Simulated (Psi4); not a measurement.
C2H5Si, charge +1, singlet, at a GFN2-xTB geometry (a state made from the parent by changing its charge).

Input for Psi4:
```
memory 2 GB

molecule {
1 1
  C     1.81682195   -0.10454548    0.18698269
  Si    0.09157273   -0.00740598    0.00564795
  C    -1.75334357    0.10492097   -0.17445794
  H     2.28077069   -0.81557719    0.85973539
  H     2.48707962    0.52866294   -0.38161051
  H    -2.06899649    1.14429443   -0.33153157
  H    -2.10498145   -0.49009214   -1.02813856
  H    -2.25676100   -0.26585735    0.72732560
}

set basis pcseg-1

energy('pbe0')
print_variables()
```

### Question
What nuclear repulsion energy does PBE0/pcseg-1 (Psi4 1.11) give?

### Answer
89.9620 Eh

### Question
Estimate the number of basis functions that PBE0/pcseg-1 returns for this input.

### Answer
71

### Question
Give the total energy at the level PBE0/pcseg-1.

### Answer
-368.075243 Ha
